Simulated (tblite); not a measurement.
Problem. Give a GFN2-xTB geometry of `Cl[C](Cl)C1(Cl)CC1` [radical]. (Doublet state.)

Solution. 
Z-matrix in Å and degrees, rows numbered from 1:
```
Cl
C   1  1.7070
Cl  2  1.7067  1  116.27
C   2  1.4479  1  119.31  3  -154.69
Cl  4  1.8144  2  112.79  1    76.97
C   4  1.4977  2  121.59  1  -139.00
C   4  1.4977  2  121.60  1   -66.99
H   6  1.0790  4  117.30  7  -109.26
H   6  1.0784  4  117.60  7   108.34
H   7  1.0783  4  117.54  6  -108.37
H   7  1.0791  4  117.32  6   109.27
```

C2 (carbon bonded to C and 2 Cl) has angles 119.4°, 119.3° and 116.3°, sum 354.9°, 0.21 Å off the plane of its three neighbours. All internal angles of the 3-membered ring C4–C6–C7 are 60.0°. The C–C distances run from 1.448 Å (C2–C4, drawn single) to 1.500 Å (C6–C7, drawn single), a spread of 0.052 Å. The 3 C–Cl bonds span 1.707 Å (C2–Cl3, drawn single) to 1.814 Å (C4–Cl5, drawn single), a spread of 0.107 Å.

Structure optimised with GFN2-xTB, isolated species. This method treats the open shell by occupation alone, without spin polarisation.

Point group: Cs (tolerance 0.08 Å). Its GFN2-xTB frequencies are all real (lowest 20 cm⁻¹). Torsions: Cl1–C2–C4–Cl5 77°. 3 starts were optimised and ended at 0.00, 0.02 and 0.38 kcal/mol (GFN2-xTB); the lowest of these is shown.

Time: 0.22 s of wall time. Hardware: an Intel Xeon Platinum 8375C at 2.90 GHz with one thread, shared host with 48 logical CPUs at a one-minute load of 22. This is the geometry optimisation.

One conformer stands for the species.

All values are computed, not measured.
